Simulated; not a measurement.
Reactions of `N[SiH2][SiH2]C=O`.

Program: an electronic-structure code. Geometries: PBE0-D4/def2-TZVP. ΔE: electronic, gas phase. CBS: MP2 limit from def2 TZ/QZ plus the TZ coupled-cluster correction, frozen cores. This one scheme is used for every species. DFT in def2-TZVPP. B3LYP here is the variant with VWN-RPA as its local correlation; programs differ in this. Scalar relativity is left out up to krypton. Each species was taken in one conformer, which may not be the lowest.

| reaction | CCSD(T)/CBS(def2) (kJ/mol) |
| --- | --- |
| `N[SiH2][SiH2]C=O` + NH₃ → `N[SiH2][SiH2]N` + `C=O` | -55 |
| `N[SiH2][SiH2]C=O` → `N=C(O)[SiH2][SiH3]` | 32 |
| `N[SiH2][SiH2]C=O` + `[AlH3]` → `O=C[SiH2][SiH2][AlH2]` + NH₃ | 17 |
| `N[SiH2][SiH2]C=O` + `C=CCC` → `C=C(C=O)CC` + `N[SiH2][SiH3]` | ? |
| `N[SiH2][SiH2]C=O` + `C[NH][ZnH]` → `C[N]([ZnH])C=O` + `N[SiH2][SiH3]` | -97 |

Problem. Fill in the missing values. (Estimate.)

Solution. Computed: `N[SiH2][SiH2]C=O` + `C=CCC` → `C=C(C=O)CC` + `N[SiH2][SiH3]`: -38.4 kJ/mol.

Largest T1 diagnostic: 0.017, for `C[N]([ZnH])C=O`.

Wall times of runs on species here: PBE0-D4/def2-TZVP vibrational analysis (9 runs), 4 s to 3.5 min each. They ran on 2 to 4 threads of various AMD EPYC, Arm Neoverse and Intel Xeon processors (where recorded). Some shared hosts; development build.
